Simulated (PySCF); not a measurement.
Isomers of C4H10FNSi, one GFN2-xTB conformer each. Single-point energies are computed at PBE0/pcSseg-1 (PySCF, gas phase, no added dispersion term), electronic only.

Question: Rank them by PBE0/pcSseg-1 energy, lowest first (kcal/mol).
A. `[NH2:1][Si@H:2]([CH2:3][F:4])[CH:5]1[CH2:6][CH2:7]1` with H–N1–Si2–C3 178° and -43°, N1–Si2–C3–F4 61°, N1–Si2–C5–C6 -42°
B. `[CH3:1][N:2]([SiH3:3])[CH2:4]/[CH:5]=[CH:6]\[F:7]` with C1–N2–C4–C5 72°, N2–C4–C5–C6 -132°
C. `[F:1][C@H:2]1[CH2:3][C@@H:4]([NH:5][SiH3:6])[CH2:7]1` with C3–C4–N5–Si6 34°, F1–C2–C3–C4 131°, C2–C3–C4–N5 -135°, C3–C4–C7–C2 13°, F1–C2–C7–C4 -131°
D. `[NH2:1][Si:2]1([F:3])[CH2:4][CH2:5][CH2:6][CH2:7]1` with H–N1–Si2–F3 177° and 35°, N1–Si2–C4–C5 116°, Si2–C4–C5–C6 37°, C4–C5–C6–C7 -50°, C5–C6–C7–Si2 37°
E. `[CH3:1][C@@:2]1([F:3])[CH2:4][CH2:5][NH:6][SiH2:7]1` with C1–C2–C4–C5 163°, C2–C4–C5–N6 -42°, C4–C5–N6–Si7 32°, C5–N6–Si7–C2 -11°
F. `[CH3:1][N:2]([SiH2:3][F:4])[CH:5]1[CH2:6][CH2:7]1` with C1–N2–Si3–F4 -27°, C1–N2–C5–C6 -156°
G. `[CH3:1][SiH2:2][N:3]1[CH2:4][CH:5]([F:6])[CH2:7]1` with C1–Si2–N3–C4 175°, Si2–N3–C4–C5 158°, N3–C4–C5–F6 -124°, C4–C5–C7–N3 8°, Si2–N3–C7–C5 -157°
H. `[CH2:1]=[N:2][SiH2:3][C@@H:4]([F:5])[CH2:6][CH3:7]` with C1–N2–Si3–C4 114°, N2–Si3–C4–F5 -90°, Si3–C4–C6–C7 65°
I. `[F:1][CH2:2][C@H:3]1[CH2:4][CH2:5][SiH2:6][NH:7]1` with F1–C2–C3–C4 172°, C2–C3–C4–C5 161°, C3–C4–C5–Si6 -35°, C4–C5–Si6–N7 17°, C5–Si6–N7–C3 6°

Answer: D (0.0), F (52.5), I (60.6), E (63.4), A (76.1), G (82.3), C (86.3), H (87.9), B (94.6).

As drawn, the lowest has an N–H bond, an Si–F bond and an Si–C bond, which the highest lacks; the highest has a C=C bond outside aromatic rings, which the lowest lacks. Neighbours under 2.5 kcal/mol apart (F[C@H]1C[C@@H](N[SiH3])C1 and C=N[SiH2][C@@H](F)CC) can change places with a better method, another conformer or zero-point energy. GFN2-xTB itself gives, in the same order: 0.0, 0.6, 28.5, 27.9, 59.9, 42.5, 35.2, 57.1, 48.8. Both levels put the same isomer lowest; measured from each level's own lowest isomer, the values differ by up to 51.9 kcal/mol (CN([SiH2]F)C1CC1: 0.6 against 52.5).

Q: Which frontier levels, dipoles and rotational constants go with these structures?

A: 
```tsv
SMILES	HOMO (eV, PBE0/pcSseg-1)	LUMO (eV)	dipole (D)	A, B, C (MHz)
N[Si]1(F)CCCC1	-7.18	1.09	2.34	3361, 1650, 1539
CN([SiH2]F)C1CC1	-6.43	0.52	2.23	4053, 1448, 1170
FC[C@H]1CC[SiH2]N1	-6.72	0.74	1.50	4436, 1341, 1096
C[C@@]1(F)CCN[SiH2]1	-6.71	0.55	1.63	3024, 2025, 1647
N[Si@H](CF)C1CC1	-7.38	0.84	1.86	4434, 1162, 1064
C[SiH2]N1CC(F)C1	-6.46	0.91	1.27	5512, 1092, 995.4
F[C@H]1C[C@@H](N[SiH3])C1	-6.70	0.69	2.33	3923, 1264, 1137
C=N[SiH2][C@@H](F)CC	-7.11	-0.98	1.36	2495, 1534, 1263
CN([SiH3])C/C=C\F	-6.42	0.23	0.96	5291, 926.7, 871.9
```

Time and hardware: 9 timed runs behind this (PBE0/pcSseg-1 NMR shielding; inputs of 17 atoms) needed 25 to 72 s of wall time each (median 54 s), on one thread of various Arm Neoverse and Intel Xeon processors (where recorded). Some hosts were shared, so the times are rough.
